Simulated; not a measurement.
Reaction (redistribution): `[CH3][Sn][OH]` + `C[O][In]([CH3])[NH2]` → `C[O][Sn][OH]` + `[CH3][In]([CH3])[NH2]`

Gas-phase electronic energies from the program, PBE0-D4/def2-TZVP geometries. CCSD(T)/CBS adds triple-zeta CCSD(T) − MP2 to the extrapolated MP2 energy (def2 sets, frozen cores). DFT in def2-TZVPP. def2 core potentials past Kr. For In, Sn outer-core shells are correlated without core-valence functions, which leaves a few kJ/mol of doubt a bond. Each species was taken in one conformer, which may not be the lowest.

```csv
level,ΔE (kJ/mol),difference from CCSD(T)/CBS
PBE-D4,-55.5,-3.2
revPBE-D4,-53.6,-1.3
r2SCANh-D4,-54.8,-2.5
CAM-B3LYP-D4,-57.4,-5.1
B2PLYP,-55.9,-3.6
r2SCANh,-54.7,-2.4
r2SCAN0,-54.2,-1.9
RPA@PBE/def2-TZVPP,-50.2,2.1
MP2/def2-SVP,-53.1,-0.8
HF/def2-TZVPP,-47.8,4.5
CCSD(T)/CBS,-52.3,0
```

Largest T1 diagnostic among the species: 0.017.

In def2-TZVPP, CCSD(T) changes the Hartree–Fock value by −4.3 kJ/mol (the triples alone add −0.6 kJ/mol) and MP2 changes it by −9.0 kJ/mol. Leaving LDA and LC-ωPBE aside and taking each functional with its dispersion term where it has one, the values spread over 3.8 kJ/mol, from CAM-B3LYP-D4 to revPBE-D4. LDA lies −5.3 kJ/mol from PBE without D4.

CCSD(T)/CBS has its own doubt, a few kJ/mol and more with outer-core shells, so smaller differences from it don't rank the levels.

Wall-clock times of runs on species here (7 to 13 atoms): revPBE-D4/def2-TZVPP single point (4 runs), 1.6 to 12 s each on 2 to 4 threads, plus one NVIDIA H100 GPU for one of the runs; PBE0-D4/def2-TZVP vibrational analysis (4 runs), 72 s to 2.6 min each on 2 to 4 threads, plus one NVIDIA H100 GPU for one of the runs. They ran on AMD EPYC 7R13 or Arm Neoverse V2. The hosts and some GPUs were shared, and the program was a development build.
